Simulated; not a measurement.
Reactions of `CN[SiH2][SiH3]`.

Program: an electronic-structure code. Geometries: PBE0-D4/def2-TZVP. ΔE: electronic, gas phase. CCSD(T)/CBS adds triple-zeta CCSD(T) − MP2 to the extrapolated MP2 energy (def2 sets, frozen cores). This one scheme is used for every species, atoms too. DFT in def2-TZVPP. No spin–orbit coupling; open shells (•) take unrestricted orbitals. Spin–orbit coupling would lower the free atoms: a little for C, Si. Elements past krypton have def2 core potentials. Bonds to Br, Te are less sure, by a few kJ/mol each and by 10 to 20 or more in all where they break to atoms, as the def2 sets lack core-valence functions. Scalar relativity is left out up to krypton. Each species was taken in one conformer, which may not be the lowest.

```json
{"reaction": "`CN[SiH2][SiH3]` → C• + 9 H• + N• + 2 Si•", "CCSD(T)/CBS(def2) (kJ/mol)": "?"}
{"reaction": "`CN[SiH2][SiH3]` + CH₃NH₂ → `CN[SiH2]NC` + SiH₄", "CCSD(T)/CBS(def2) (kJ/mol)": "-71"}
{"reaction": "`CN[SiH2][SiH3]` + H₂Te → `[SiH3][SiH2][TeH]` + CH₃NH₂", "CCSD(T)/CBS(def2) (kJ/mol)": "-27"}
{"reaction": "`CN[SiH2][SiH3]` + `SBBCl` → `[SiH3][SiH2]BCl` + `CNBS`", "CCSD(T)/CBS(def2) (kJ/mol)": "?"}
{"reaction": "`CN[SiH2][SiH3]` + `CC(=O)O` → `COC(C)=O` + `N[SiH2][SiH3]`", "CCSD(T)/CBS(def2) (kJ/mol)": "2"}
{"reaction": "`CN[SiH2][SiH3]` → `[CH2]` (triplet) + `N[SiH2][SiH3]`", "CCSD(T)/CBS(def2) (kJ/mol)": "394"}
{"reaction": "`CN[SiH2][SiH3]` + H₂O → `CN[SiH2]O` + SiH₄", "CCSD(T)/CBS(def2) (kJ/mol)": "-112"}
{"reaction": "`CN[SiH2][SiH3]` + `OBF` → `FBO[SiH2][SiH3]` + CH₃NH₂", "CCSD(T)/CBS(def2) (kJ/mol)": "-41"}
{"reaction": "`CN[SiH2][SiH3]` + `[NH2][Al]([Br])[Br]` → `CN[SiH2][SiH2]N` + `[Br][AlH][Br]`", "CCSD(T)/CBS(def2) (kJ/mol)": "59"}
{"reaction": "`CN[SiH2][SiH3]` + H–F → `F[SiH2][SiH3]` + CH₃NH₂", "CCSD(T)/CBS(def2) (kJ/mol)": "?"}
```

**Question.** Fill in the missing values. (An estimate is asked.)

**Answer.** Computed: `CN[SiH2][SiH3]` → C• + 9 H• + N• + 2 Si•: +4241.6 kJ/mol; `CN[SiH2][SiH3]` + `SBBCl` → `[SiH3][SiH2]BCl` + `CNBS`: -83.3 kJ/mol; `CN[SiH2][SiH3]` + H–F → `F[SiH2][SiH3]` + CH₃NH₂: -78.0 kJ/mol.

Largest T1 diagnostic: 0.015, for `SBBCl`.

Wall times of runs on species here (2 to 15 atoms): PBE0-D4/def2-TZVPP single point (22 runs), 0.15 to 13 s each on 2 to 4 threads, plus one NVIDIA H100 GPU for one of the runs; CCSD(T)/def2-TZVPP single point (22 runs), 0.25 s to 19 min each on 2 to 4 threads, plus one NVIDIA H100 GPU for 2 of the runs; PBE0-D4/def2-TZVP relaxation (22 runs), 0.76 s to 2 min each on 2 to 4 threads, plus one NVIDIA H100 GPU for one of the runs; PBE0-D4/def2-TZVP vibrational analysis (18 runs), 0.8 s to 3.2 min each on 2 to 4 threads. They ran on various AMD EPYC, Arm Neoverse and Intel Xeon processors (where recorded). Some hosts and some GPUs were shared, so the times are rough. The program was a development build.
